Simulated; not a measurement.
Species: Fr18+. Configuration: [Xe] 4f14 5d1 (the NIST ground configuration). Method: Dirac Kohn-Sham, PBE, spin-unpolarised, spherical densities, finite nucleus; open shells fill j = l - 1/2 first; Fermi nuclear charge, rms radius 5.6951 fm; computed with a radial shooting solver on a logarithmic mesh with Libxc functionals.

Spin-orbit splittings of the eigenvalues, e(l+1/2) - e(l-1/2), with zeta = 2 splitting/(2l+1) and mean radii in bohr:

\begin{tabular}{lrrrrr}
shell & occ. & splitting (eV) & zeta (eV) & <r> j=l-1/2 & <r> j=l+1/2 \\ \hline
2p & 6 & 2909 & 1939 & 0.05010 & 0.05966 \\
3p & 6 & 660.9 & 440.6 & 0.1505 & 0.1678 \\
3d & 10 & 137.9 & 55.15 & 0.1452 & 0.1503 \\
4p & 6 & 168.3 & 112.2 & 0.3484 & 0.3833 \\
4d & 10 & 31.52 & 12.61 & 0.3824 & 0.3930 \\
4f & 14 & 7.866 & 2.247 & 0.3874 & 0.3927 \\
5p & 6 & 42.73 & 28.49 & 0.7423 & 0.8030 \\
5d & 1 & 7.419 & 2.968 & 0.8676 & 0.8851 \\
6p & 0 & 16.23 & 10.82 & 1.336 & 1.416 \\
\end{tabular}

Time and hardware: the run behind this took 0.17 s of wall time on one thread (processor not recorded).
